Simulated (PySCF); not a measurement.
**Lu(III) with different ligands**

Computed with PySCF 2.14.0, B3LYP, def2-SVP on the ligands, density fitting, scalar-relativistic core potentials, no spin-orbit coupling, vacuum. The metal has lcecp-1-SVP with ECP60. Each complex is relaxed within the symmetry of a template of the same shape. Distances are means of the shortest metal–ligand contacts, charges and spins Mulliken's; removal energies are rigid, with the ligand's formal charge and no counterpoise, so too large; for an anion taken off a cation in vacuum most of it is the attraction of opposite charges, and multiply charged cations can part far more cheaply with an electron moved from ligand to metal. lcecp potentials hold a fixed number of 4f electrons in the core, out of states, spins and gaps. Ligands: NCS thiocyanate bound by N.

| complex | point group | M–first ligand (Å) | charge on M (e) | dipole (D) | removal of one first-named ligand (eV) | strongest infrared band, degenerate modes summed (cm⁻¹) | unstable modes (below −25 cm⁻¹) |
| --- | --- | --- | --- | --- | --- | --- | --- |
| Lu(NCS)3 | D3h | 2.137 | 1.21 | 0.00 | 8.43 | 2051 | 0 |
| Lu(NO2)3 | D3 | 2.294 | 1.14 | 0.00 | 10.02 | 1302 | 0 |
| Lu(OCH3)3 | C3 | 2.014 | 1.09 | 0.05 | 10.37 | – | 3 (soft) |

Q: A further member has point group D3, M–first ligand (Å) 2.282, charge on M (e) 1.04, dipole (D) 0.00, removal of one first-named ligand (eV) 9.79, strongest infrared band, degenerate modes summed (cm⁻¹) 1629, unstable modes (below −25 cm⁻¹) 0. Which complex is it?

A: Lu(HCOO)3. The answer isn't unique; the calculation gave this one.

Members with unstable modes aren't minima as they stand: saddle points kept by symmetry or, where the modes are soft, flat surfaces and noise. Moved off a saddle point of the template and relaxed again: Lu(HCOO)3, Lu(NO2)3, Lu(OCH3)3. One start shape was tried for each, so a minimum needn't be the lowest isomer.

Time and hardware: 16 timed runs behind this (inputs of 10 to 16 atoms) took 2 s to 3.8 min of wall time each (median 50 s), on 4 threads of various Arm Neoverse and Intel Xeon processors. The hosts were shared with other jobs.
